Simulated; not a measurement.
Two structures of C₂H₈BNS, singlet, reached by relaxing down either side of one saddle point (PBE0-D4/def2-TZVP). Energies are electronic, without zero-point energy. Computed with an electronic-structure code (basis: def2-TZVPP and def2-QZVPP); correlated methods freeze the cores. Extrapolation: Hartree–Fock as exp(−7.88 √X), correlation as X^−2.97. First:

```
13
angstrom
B -0.2242 0.7775 1.1664
N -0.0538 -0.1292 0.1220
C -0.2926 -1.5421 0.3182
C 0.3619 0.1774 -1.2230
S 0.0205 2.5728 1.1607
H 0.4118 2.7739 -0.1076
H -0.5789 0.3623 2.2302
H 0.6149 -2.1237 0.1162
H -0.6042 -1.7279 1.3443
H -1.0766 -1.9034 -0.3580
H 0.5194 1.2456 -1.3544
H 1.2978 -0.3379 -1.4688
H -0.3961 -0.1453 -1.9461
```

Second:

| atom | x (Å) | y (Å) | z (Å) |
| --- | --- | --- | --- |
| B1 | -0.7348 | 1.1144 | 0.8661 |
| N2 | 0.2956 | 0.1522 | 0.0939 |
| C3 | 0.2342 | -1.2267 | 0.6043 |
| C4 | 0.1135 | 0.2240 | -1.3646 |
| S5 | -0.0575 | 2.3774 | 1.7562 |
| H6 | 1.1930 | 0.5694 | 0.3463 |
| H7 | -1.8553 | 0.7328 | 0.6533 |
| H8 | 0.9637 | -1.8584 | 0.0938 |
| H9 | 0.4375 | -1.2111 | 1.6743 |
| H10 | -0.7698 | -1.6160 | 0.4372 |
| H11 | 0.2321 | 1.2599 | -1.6795 |
| H12 | 0.8428 | -0.4082 | -1.8746 |
| H13 | -0.8953 | -0.1096 | -1.6068 |

(1) Which bonds change from the first to the second?

(2) Give the saddle point's structure and its height above each. (To be estimated.)

No T1 diagnostic of these runs exceeds 0.016.

Answers

(1) C₂H₈BNS ([CH3][N]([CH3])[BH][SH]) → BHS ([BH][S]) + C₂H₇N (CNC) (still joined by a long B–N bond); bonds formed: N2–H6; bonds broken: S5–H6; bonds weakened to dative contacts: B1–N2.

(2) Computed: 1.816 eV above the first and 1.013 eV above the second (CCSD(T) at an estimated basis limit (MP2 extrapolated from triple and quadruple zeta, plus CCSD(T) − MP2 in triple zeta)).
B1  (-0.749, 1.047, 0.817)
N2  (0.191, 0.104, 0.065)
C3  (0.210, -1.261, 0.567)
C4  (0.091, 0.177, -1.384)
S5  (0.307, 2.196, 1.598)
H6  (1.006, 1.066, 0.724)
H7  (-1.937, 0.923, 0.800)
H8  (1.035, -1.814, 0.108)
H9  (0.360, -1.250, 1.649)
H10  (-0.727, -1.789, 0.350)
H11  (0.155, 1.220, -1.702)
H12  (0.914, -0.378, -1.842)
H13  (-0.856, -0.241, -1.750)
(Å)

Labels in which every atom is bracketed show which atoms are joined, not bond orders.

For scale, one of the runs: CCSD(T)/def2-TZVPP, 278 basis functions, launched by `dft run in.yaml --threads 8 --pin off --events-out ev --progress --plain --max-ram 19148MiB`. The run took 37 s on 8 CPU threads of an AMD EPYC 9R45 (shared host), with 7.9 GiB of host memory at its peak.
